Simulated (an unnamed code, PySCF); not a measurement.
A series of proton affinity values:

A. Cc1cccc(C)n1 + H+ -> Cc1cccc(C)[nH+]1
B. NC1CCC1 + H+ -> [NH3+]C1CCC1
C. CNB(O)O + H+ → C[NH2+]B(O)O
D. C[SiH](F)N[SiH3] + H+ → C[Si@H](F)[NH2+][SiH3]
E. N[SiH2]N[SiH3] + H+ -> [NH3+][SiH2]N[SiH3]

Quantity: proton affinity (enthalpy at 298 K, with B3LYP-D3(BJ) rigid-rotor harmonic-oscillator terms), kcal/mol. Each molecule is optimised on its own at B3LYP-D3(BJ)/def2-TZVP (unnamed code), one conformer each, not searched for the lowest. Frequencies are from the unnamed code or PySCF. Unstable Hartree-Fock reference: Cc1cccc(C)n1. Correlated levels leave the core frozen unless marked. Spin-orbit coupling is left out. No relativistic terms. Basis-set limits of correlation are two-point, X^-3; Hartree-Fock from the larger set. The bracket is a focal-point correction in the basis named. Positive means that the reaction releases energy.

```tsv
	HF/cc-pwCVTZ (unnamed code)	PBE0/def2-SVP (unnamed code)	PBE0/def2-QZVPP (unnamed code)	RI-MP2/CBS(cc-pV(T+d)Z,cc-pV(Q+d)Z)+[CCSD(T)-MP2]/cc-pV(T+d)Z (unnamed code)
A	237.2	233.8	233.1	230.2
B	226.4	223.4	221.9	220.5
C	221.3	220.2	215.8	215.3
D	206.8	207.3	205.0	203.8
E	218.4	219.7	215.3	214.2
```
